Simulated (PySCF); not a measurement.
**$^{19}$F chemical shifts**

- geometry from GFN2-xTB
- GIAO PBE0/pcSseg-1 shieldings
- code: PySCF 2.14.0 with density-fitted response routines
- single conformer, fast rotation and ring inversion assumed for equivalent nuclei, no solvent model, non-relativistic

Shieldings were converted by a linear fit to measured shifts: $^{19}$F (scatter 6.0 ppm rms, 7.0 ppm with the 5 outliers that the fit left out vs CFCl3, solution or neat liquid, with a term for F on sp3 carbon). A few per cent of atoms miss by over 2 rms, more outside the fitted compound classes.

Q: Give the $^{19}$F shifts of `COCCP1CC(F)C1`.

A: 
| compound | environment | δ (ppm) |
| --- | --- | --- |
| COCCP1CC(F)C1 | fluorine on an sp3 carbon | -137.9 |

Q: Match the shifts -57.6, -110.4, -135.8 ppm to `CCOC1(OC(F)(F)F)CC1`, `CC(C)(O)C(F)F`, `C=C(CC)/C(C)=C\C(F)F`.

A: -57.6: CCOC1(OC(F)(F)F)CC1 (fluorine of an OCF3 group); -110.4: C=C(CC)/C(C)=C\C(F)F (fluorine of a CF2 group); -135.8: CC(C)(O)C(F)F (fluorine of a CF2 group).

Timing: 4 timed runs behind this (PBE0/pcSseg-1 NMR shielding; inputs of 15 to 22 atoms) needed 56 s to 2 min of wall time each, on one thread of Intel Xeon at 2.5 GHz (where recorded). Some hosts were shared with other jobs, which can slow a run.
